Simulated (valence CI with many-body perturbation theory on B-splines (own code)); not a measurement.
## Mc CXI: E2, M1, M2 decay

Level of theory: relativistic CI+MBPT: three valence electrons over a frozen Dirac-Fock core [He], a basis of 11 s, 11 p, 9 d, 7 f, 5 g, 2 h, 1 i functions for each j, with the one-electron correlation potential Σ1, the two-electron term Σ2, the three-electron term Σ3, Breit, model QED; selected CI, second order for the rest (own B-spline code, finite nucleus).

No measured spectrum was set against this ion. As an estimate, large intervals hold to a few tenths of a per cent, small ones and those within an open d or f shell to about a per cent. The start configuration was taken from a lighter ion of the sequence.

Lines 1 to 50 of 55 in falling wavelength, among levels below 392780 × 10³ cm⁻¹, chosen from the decays that carry over 1 % of a level's rate. Wavelengths and rates use the calculated energies. Electric multipoles are in the length gauge, E1 and E2 with the static RPA response of the core. S is in atomic units (e²a₀⁴ for E2 and M2, e²a₀⁶ for E3), for M1 in squared Bohr magnetons. Weak lines are less certain than strong ones. Lines between different terms over intervals too small for the method are left out, as are lines whose strength nearly cancels. The highest levels of a list are the least certain.

Levels are named by their leading jj configuration (3d3/2^4 stands for four electrons in 3d with j = 3/2), which in mixed levels can hold well under half, so a name can repeat and another be missing. Letters in brackets count levels of one name in rising energy.

| λ vac (Å) | Upper | Lower | Type | A (s⁻¹) | S (a.u.) |
| --- | --- | --- | --- | --- | --- |
| 0.9487 | (2p1/2^2 4f5/2) J=5/2 | (2p1/2^2 3p1/2) J=1/2 | E2 | 2.88e+13 | 1.19e-04 |
| 0.9475 | (2s^2 4f5/2) J=5/2 | (2s^2 3p1/2) J=1/2 | E2 | 2.76e+13 | 1.13e-04 |
| 0.9466 | (2s 2p1/2 4f5/2) J=5/2 [a] | (2s 2p1/2 3p1/2) J=1/2 [a] | E2 | 2.48e+13 | 1.01e-04 |
| 0.9457 | (2s 2p1/2 4f5/2) J=7/2 | (2s 2p1/2 3p1/2) J=3/2 | E2 | 2.94e+13 | 1.59e-04 |
| 0.9447 | (2s 2p1/2 2p3/2) J=3/2 [a] | (2s 2p1/2^2) J=1/2 | M1 | 9.95e+12 | 1.24e+00 |
| 0.9425 | (2s 2p1/2 2p3/2) J=5/2 | (2s 2p1/2^2) J=1/2 | E2 | 4.68e+11 | 1.87e-06 |
| 0.9300 | (2s^2 2p3/2) J=3/2 | (2s^2 2p1/2) J=1/2 | M1 | 8.47e+12 | 1.01e+00 |
| 0.9300 | (2s^2 2p3/2) J=3/2 | (2s^2 2p1/2) J=1/2 | E2 | 6.02e+11 | 1.50e-06 |
| 0.9290 | (2s 2p3/2^2) J=5/2 | (2s 2p1/2 2p3/2) J=5/2 | M1 | 8.14e+12 | 1.45e+00 |
| 0.9268 | (2s 2p3/2^2) J=5/2 | (2s 2p1/2 2p3/2) J=3/2 [a] | M1 | 6.37e+12 | 1.13e+00 |
| 0.9099 | (2s 2p1/2 2p3/2) J=5/2 | (2s^2 2p1/2) J=1/2 | M2 | 1.32e+11 | 4.41e-07 |
| 0.6064 | (2s 2p1/2 3p1/2) J=1/2 [a] | (2s 2p1/2 2p3/2) J=3/2 [a] | E2 | 2.46e+13 | 3.61e-06 |
| 0.6049 | (2s^2 3p1/2) J=1/2 | (2s^2 2p3/2) J=3/2 | E2 | 3.11e+13 | 4.50e-06 |
| 0.6049 | (2s^2 3p1/2) J=1/2 | (2s^2 2p3/2) J=3/2 | M1 | 6.95e+12 | 1.14e-01 |
| 0.5118 | (2s 2p1/2 3p3/2) J=3/2 [a] | (2s 2p1/2 2p3/2) J=3/2 [b] | E2 | 5.70e+12 | 7.14e-07 |
| 0.5112 | (2s 2p1/2 3p3/2) J=5/2 | (2s 2p1/2 2p3/2) J=3/2 [b] | E2 | 5.73e+12 | 1.07e-06 |
| 0.5106 | (2p1/2^2 3p3/2) J=3/2 | (2p1/2^2 2p3/2) J=3/2 | E2 | 2.20e+13 | 2.72e-06 |
| 0.5078 | (2s 2p1/2 3p3/2) J=5/2 | (2s 2p1/2 2p3/2) J=5/2 | E2 | 1.26e+13 | 2.27e-06 |
| 0.5078 | (2s 2p1/2 3p3/2) J=3/2 [a] | (2s 2p1/2 2p3/2) J=3/2 [a] | E2 | 1.61e+13 | 1.94e-06 |
| 0.5075 | (2s 2p1/2 3p3/2) J=3/2 [b] | (2s 2p1/2 2p3/2) J=5/2 | E2 | 1.21e+13 | 1.46e-06 |
| 0.5073 | (2s^2 3p3/2) J=3/2 | (2s^2 2p3/2) J=3/2 | E2 | 2.25e+13 | 2.70e-06 |
| 0.3738 | (2s 2p1/2 4p3/2) J=3/2 [a] | (2s 2p1/2 2p3/2) J=3/2 [a] | E2 | 6.23e+12 | 1.62e-07 |
| 0.3738 | (2s 2p1/2 4p3/2) J=5/2 | (2s 2p1/2 2p3/2) J=5/2 | E2 | 5.00e+12 | 1.95e-07 |
| 0.3735 | (2s^2 4p3/2) J=3/2 | (2s^2 2p3/2) J=3/2 | E2 | 8.80e+12 | 2.28e-07 |
| 0.3713 | (2p1/2^2 4f5/2) J=5/2 | (2p1/2^2 2p3/2) J=3/2 | E2 | 2.41e+13 | 9.12e-07 |
| 0.3701 | (2s 2p1/2 4f7/2) J=7/2 [a] | (2s 2p1/2 2p3/2) J=3/2 [b] | E2 | 2.63e+13 | 1.30e-06 |
| 0.3697 | (2s 2p1/2 4f7/2) J=5/2 | (2s 2p1/2 2p3/2) J=1/2 | E2 | 6.54e+13 | 2.42e-06 |
| 0.3697 | (2s 2p1/2 4f7/2) J=7/2 [b] | (2s 2p1/2 2p3/2) J=3/2 [b] | E2 | 5.55e+13 | 2.74e-06 |
| 0.3696 | (2p1/2^2 4f7/2) J=7/2 | (2p1/2^2 2p3/2) J=3/2 | E2 | 9.83e+13 | 4.84e-06 |
| 0.3692 | (2s^2 4f5/2) J=5/2 | (2s^2 2p3/2) J=3/2 | E2 | 2.45e+13 | 9.01e-07 |
| 0.3680 | (2s 2p1/2 4f7/2) J=7/2 [a] | (2s 2p1/2 2p3/2) J=3/2 [a] | E2 | 7.29e+13 | 3.51e-06 |
| 0.3679 | (2s 2p1/2 4f7/2) J=9/2 | (2s 2p1/2 2p3/2) J=5/2 | E2 | 9.95e+13 | 5.99e-06 |
| 0.3679 | (2s 2p1/2 4f7/2) J=7/2 [b] | (2s 2p1/2 2p3/2) J=5/2 | E2 | 2.27e+13 | 1.09e-06 |
| 0.3675 | (2s^2 4f7/2) J=7/2 | (2s^2 2p3/2) J=3/2 | E2 | 9.94e+13 | 4.76e-06 |
| 0.3302 | (2s 2p1/2 3p3/2) J=3/2 [a] | (2s 2p1/2^2) J=1/2 | E2 | 9.09e+12 | 1.27e-07 |
| 0.3300 | (2s 2p1/2 3p3/2) J=5/2 | (2s 2p1/2^2) J=1/2 | E2 | 2.13e+13 | 4.46e-07 |
| 0.3282 | (2s^2 3p3/2) J=3/2 | (2s^2 2p1/2) J=1/2 | E2 | 2.83e+13 | 3.85e-07 |
| 0.3282 | (2s^2 3p3/2) J=3/2 | (2s^2 2p1/2) J=1/2 | M1 | 5.61e+12 | 2.94e-02 |
| 0.3255 | (2s 2p1/2 3d3/2) J=3/2 [a] | (2s^2 2p1/2) J=1/2 | E2 | 7.42e+13 | 9.68e-07 |
| 0.3252 | (2s 2p1/2 3d3/2) J=5/2 | (2s^2 2p1/2) J=1/2 | E2 | 2.09e+14 | 4.07e-06 |
| 0.3251 | (2p1/2^2 3d3/2) J=3/2 | (2s 2p1/2^2) J=1/2 | E2 | 2.66e+14 | 3.44e-06 |
| 0.3186 | (2s 2p1/2 3d5/2) J=5/2 [b] | (2s^2 2p1/2) J=1/2 | E2 | 2.78e+14 | 4.88e-06 |
| 0.3185 | (2p1/2^2 3d5/2) J=5/2 | (2s 2p1/2^2) J=1/2 | E2 | 2.62e+14 | 4.60e-06 |
| 0.3185 | (2s 2p1/2 3d5/2) J=3/2 | (2s^2 2p1/2) J=1/2 | E2 | 3.29e+14 | 3.86e-06 |
| 0.2676 | (2s 2p1/2 4p3/2) J=5/2 | (2s 2p1/2^2) J=1/2 | E2 | 1.02e+13 | 7.49e-08 |
| 0.2665 | (2s^2 4p3/2) J=3/2 | (2s^2 2p1/2) J=1/2 | E2 | 1.35e+13 | 6.46e-08 |
| 0.2657 | (2s 2p1/2 4f5/2) J=5/2 [a] | (2s 2p1/2^2) J=1/2 | E2 | 3.88e+13 | 2.75e-07 |
| 0.2655 | (2s 2p1/2 4f5/2) J=5/2 [b] | (2s 2p1/2^2) J=1/2 | E2 | 5.01e+13 | 3.54e-07 |
| 0.2655 | (2s 2p1/2 4f5/2) J=3/2 | (2s 2p1/2^2) J=1/2 | E2 | 8.61e+13 | 4.05e-07 |
| 0.2648 | (2s 2p1/2 4d3/2) J=5/2 | (2s^2 2p1/2) J=1/2 | E2 | 4.90e+13 | 3.42e-07 |

Timing: the calculation behind this took 1.9 min (wall time) on one thread of Arm Neoverse V1. The host was shared with other jobs, which can slow a run.
